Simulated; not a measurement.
Removal energies from the bohrium ion Bh30+, [Xe] 4f14 5d(3/2: 4, 5/2: 5), by Delta-SCF beside the eigenvalue of the level emptied. Method: Dirac Kohn-Sham, PBE, spin-unpolarised, spherical densities, finite nucleus; Fermi nuclear charge, rms radius of each element as measured or else 0.836 A^(1/3) + 0.57 fm; computed with a radial shooting solver on a logarithmic mesh with Libxc functionals. Sub-shells are occupied by j as written (lower j first in brackets).

[
 {"removed from": "5d5/2", "final configuration": "[Xe] 4f14 5d(3/2: 4, 5/2: 4)", "Delta-SCF (eV)": "972.46", "-eigenvalue (eV)": "953.39"},
 {"removed from": "5d3/2", "final configuration": "[Xe] 4f14 5d(3/2: 3, 5/2: 5)", "Delta-SCF (eV)": "1001.4", "-eigenvalue (eV)": "981.86"},
 {"removed from": "5p3/2", "final configuration": "[Kr] 4d10 4f14 5s2 5p(1/2: 2, 3/2: 3) 5d(3/2: 4, 5/2: 5)", "Delta-SCF (eV)": "1148.3", "-eigenvalue (eV)": "1128.1"},
 {"removed from": "5p1/2", "final configuration": "[Kr] 4d10 4f14 5s2 5p(1/2: 1, 3/2: 4) 5d(3/2: 4, 5/2: 5)", "Delta-SCF (eV)": "1323.9", "-eigenvalue (eV)": "1301.4"}
]

Time and hardware: 5 timed runs behind this took 0.12 to 0.13 s of wall time each (median 0.13 s), on one thread (processor not recorded).
